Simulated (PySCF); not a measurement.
# Telling isomers of C₈H₈ClP apart by NMR

[PySCF 2.14: geometry: GFN2-xTB; shielding tensors at PBE0/pcSseg-1 (GIAO); non-relativistic; gas phase; equivalent nuclei averaged; single conformer]

δ = σ(ref) − σ, references computed at the same level: ¹H, ¹³C against TMS. Splittings of carbon signals by F and P are missing where no couplings were computed. Where no couplings were computed, multiplicities follow the n + 1 count of equivalent neighbours, and m marks all less simple cases (inequivalent or close neighbours, rings, F or P nearby). Shifts are as computed. Against solution values, carbons near 30 ppm lie about +3 ppm off and those near 130 ppm about +5 ppm; carbons on Cl a further +6 ppm. Of 1313 compounds with measured shifts, 239 miss one by over three times the rms of a fit or turn the order of signals round; such compounds aren't used in these exercises. Carbons bonded to Cl come out too deshielded.

(1) Tabulate the signals of `Clc1cc(C2CC2)ccp1`, `Clc1pcccc1C1CC1` and their relative energies.

(2) What is the quickest way to tell Clc1cc(C2CC2)ccp1 from Clc1pcccc1C1CC1?

Results:

(1) 
| SMILES | carbon types | δC | δH | E rel. (kcal/mol) |
| --- | --- | --- | --- | --- |
| Clc1cc(C2CC2)ccp1 | 2×C 4×CH 2×CH2 | 183.4, 166.6, 155.5, 137.3, 133.4, 20.9, 16.0 | 8.94 (m, 1H), 7.92 (m, 1H), 7.23 (m, 1H), 1.81 (m, 1H), 1.21 (m, 2H), 0.81 (m, 2H) | 0.0 |
| Clc1pcccc1C1CC1 | 2×C 4×CH 2×CH2 | 185.9, 164.9, 152.9, 138.2, 136.6, 21.3, 9.6 | 8.92 (m, 1H), 7.92 (m, 1H), 7.73 (m, 1H), 2.17 (m, 1H), 1.09 (m, 2H), 0.60 (m, 2H) | 1.7 |

Energies are electronic energies at PBE0/pcSseg-1 on these geometries, without zero-point or thermal terms, each for the one conformer computed, which needn't be the lowest.

(2) Both give the same number of carbon signals, with the same numbers of each carbon type, so the positions decide. The first has a three-membered-ring carbon (CH2) at 16.0 ppm, the second a three-membered-ring carbon (CH2) at 9.6 ppm. Their most deshielded carbons lie at 183.4 and 185.9 ppm.

Time and hardware: of two timed runs behind this (PBE0/pcSseg-1 NMR shielding; inputs of 18 atoms), the shorter took 32 s of wall time and the longer 44 s, on one thread of Intel Xeon 6975P-C (where recorded). Some hosts were shared with other jobs, which can slow a run.
